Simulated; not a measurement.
The numbers below are computed, except where a source is named.
Question: The mean radii <r> (bohr) of the occupied orbitals of an atom or ion are listed with their occupations. Code: a radial shooting solver on a logarithmic mesh with Libxc functionals. Model: Dirac Kohn-Sham, BLYP, spin-unpolarised, spherical densities, finite nucleus; Fermi nuclear charge, rms radius of each element as measured or else 0.836 A^(1/3) + 0.57 fm.

| orbital | occ. | <r> |
|---|---|---|
| 1s1/2 | 2 | 0.01143 |
| 2s1/2 | 2 | 0.04666 |
| 2p1/2 | 2 | 0.03700 |
| 2p3/2 | 4 | 0.04855 |
| 3s1/2 | 2 | 0.1166 |
| 3p1/2 | 2 | 0.1078 |
| 3p3/2 | 2 | 0.1254 |

Name the element and its charge. Open shells, if any, fill j = l - 1/2 first.

Answer: Z = 103, lawrencium, charge +87: Lr87+ in [Ne] 3s2 3p4. The 1s radius gives Z: for a bare nucleus <r> = (2 gamma + 1)/(2Z) with gamma = sqrt(1 - (Z/c)^2), 0.01126 bohr for Z = 103, and screening makes it slightly larger (0.01143 here). The occupations add up to 16, and the charge is Z minus that.

Time and hardware: the calculation behind this took 0.05 s of wall time on one thread (processor not recorded).
